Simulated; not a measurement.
Kinetic energies: the exact non-interacting value of the Kohn-Sham orbitals and orbital-free approximations, as 100 (|E| - |E exact|)/|E exact|, negative where the magnitude is too small. Species: Rb [Kr] 5s1; Mc [Rn] 5f14 6d10 7s2 7p3; Lr2+ [Rn] 5f14 7s1. Calculated with a radial shooting solver on a logarithmic mesh with Libxc functionals: non-relativistic Kohn-Sham, PBE, spin-polarised, spherical densities, point nucleus. Every spin shell is full or empty, so the densities are truly spherical. Functionals are evaluated on that one density, not self-consistently.

| functional | Rb | Mc | Lr2+ |
|---|---|---|---|
| exact (hartree) | 2938.12 | 43582.6 | 33556.3 |
| Thomas-Fermi | -5.81 | -4.10 | -4.24 |
| von Weizsacker | -54.08 | -68.68 | -67.50 |
| TF + vW/5 | +3.37 | +2.16 | +2.26 |
| APBEK | +0.13 | +0.05 | +0.06 |
| Perdew 92 | -0.70 | -0.62 | -0.62 |
| Thakkar | -0.48 | -0.87 | -0.84 |
| Pearson | -1.04 | -0.74 | -0.76 |
| LKT | +21.55 | +13.89 | +14.48 |
| PG1 | +17.02 | +10.79 | +11.26 |
| Ernzerhof | -0.37 | -0.45 | -0.45 |

Time and hardware: 3 timed runs behind this took 0.3 to 0.55 s of wall time each, on one thread (processor not recorded).
